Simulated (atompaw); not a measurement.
## Pseudopotential generation for Al (Z = 13): PAW (atompaw), PBE, scalar-relativistic.

```json
{
  "Element": "aluminium (Al)",
  "Generator": "atompaw 4.2.0.5",
  "Type": "PAW",
  "Functional": "PBE",
  "Relativity": "scalar-relativistic",
  "Frozen core": "[Ne]",
  "Valence charge": "3",
  "Reference configuration": "3s2 3p1",
  "Partial waves": "3s (bound): rc 2.06 bohr; 3s channel at 3.55 Ry: rc 2.06 bohr; 3p (bound): rc 2.06 bohr; 3p channel at 0.7 Ry: rc 2.06 bohr",
  "Local potential": "bessel scheme, radius 1.96 bohr",
  "Core correction": "smooth core density matched at 1.30 bohr",
  "Augmentation charge": "sinc compensation charge, radius 2.00 bohr; PAW radius 2.06 bohr; waves and projectors: custom rrkj vanderbiltortho"
}
```

All-electron outer shells of the reference configuration (PBE, scalar-relativistic, ld1.x):

```
shell  level (eV)  outermost node (bohr)  outermost maximum (bohr)
   2s     -108.17                   0.16                      0.50
   2p      -69.64                      –                      0.43
   3s       -7.75                   0.80                      2.09
   3p       -2.71                   0.82                      2.64
```

What the tests gave:

| Quantity | Value |
| --- | --- |
| Cutoffs needed | 6 Ry and 8 Ry (the cutoffs (Ry, on a coarse ladder) from which the occupation-weighted sum of valence levels, in a spherical-Bessel basis at the reference potential, stays within 10 and 1 mRy of its value at 400 Ry) |
| Ghost test | no extra level below or beside the all-electron valence levels (s, p, d, f tested) (spherical-Bessel basis up to 400 Ry, 20 bohr box) |
| Lowest eigenvalue of the overlap operator | 0.67 (s channel) |
| Overlap eigenvalues printed by atompaw (projector basis) | 0.0873, 0.867, 27, 858 |
| Share of each valence orbital outside the PAW sphere | 3s 65 %, 3p 83 % |

Generation and tests took about 2.3 s on one core of a shared server CPU.
